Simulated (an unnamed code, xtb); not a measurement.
# Isomers of C4H8F2O in order of energy

5 gas-phase structures of C4H8F2O, from a drawn sample of its isomers (lower ones may exist). Each was relaxed with GFN2-xTB; where two conformers were screened, the lower at r2SCAN-D4/def2-SVP is listed:

A. `C[C@H](F)O[C@@H](C)F`, a singlet
B. `CCC(F)(F)OC`, a singlet
C. `CC(C)OC(F)F`, a singlet
D. `CC(C)(O)C(F)F`, a singlet
E. `CC(C)(F)OCF`, a singlet

Problem. Estimate their order in r2SCAN-D4/def2-SVP energy at these geometries, lowest first.

Solution. Calculated order at r2SCAN-D4/def2-SVP: B (0.0), C (4.7), D (5.6), E (5.8), A (5.9) kcal/mol. Less than 1 kcal/mol parts C and D; D and E; E and A, so the order within those pairs means little.

Energies above the lowest of each column, in kcal/mol; the last columns are at PBE-D3(BJ)/def2-SVP geometries:

| structure | GFN2-xTB | HF/STO-3G | r2SCAN-D4/def2-SVP | PBE-D3(BJ)/def2-SVP | CCSD(T)/def2-SVP + ΔMP2/def2-TZVPP |
| --- | --- | --- | --- | --- | --- |
| B | 0.0 | 0.0 | 0.0 | 0.0 | 0.0 |
| C | 5.0 | 5.4 | 4.7 | 3.5 | 2.4 |
| D | 9.6 | 13.7 | 5.6 | 4.9 | 0.8 |
| E | 2.5 | 6.9 | 5.8 | 5.4 | 3.0 |
| A | 4.6 | 5.3 | 5.9 | 5.1 | 2.9 |

Every level run on B puts it lowest or level with the lowest. CCSD(T)/def2-SVP + ΔMP2/def2-TZVPP orders those it was run on as B (0.0), D (0.8), C (2.4), A (2.9), E (3.0) kcal/mol. Less than 1 kcal/mol parts B and D; C and A; A and E, so the order within those pairs means little. Flexible structures stand in one conformer each, not always the lowest. The ΔMP2 step shifts differences by up to 3.0 kcal/mol, which makes them less sure. ΔMP2 is the change of the MP2 energy from the smaller to the larger basis.

Over these structures GFN2-xTB departs from r2SCAN-D4/def2-SVP by 1.8 kcal/mol on average once a common shift is removed. The r2SCAN-D4/def2-SVP energy: about 1.2 s on a shared host (unnamed code).

Hardware used for the timed runs behind this: 4 threads of Intel Xeon Platinum 8375C (Ice Lake). The machines were shared with other jobs. The unnamed code was a development build.
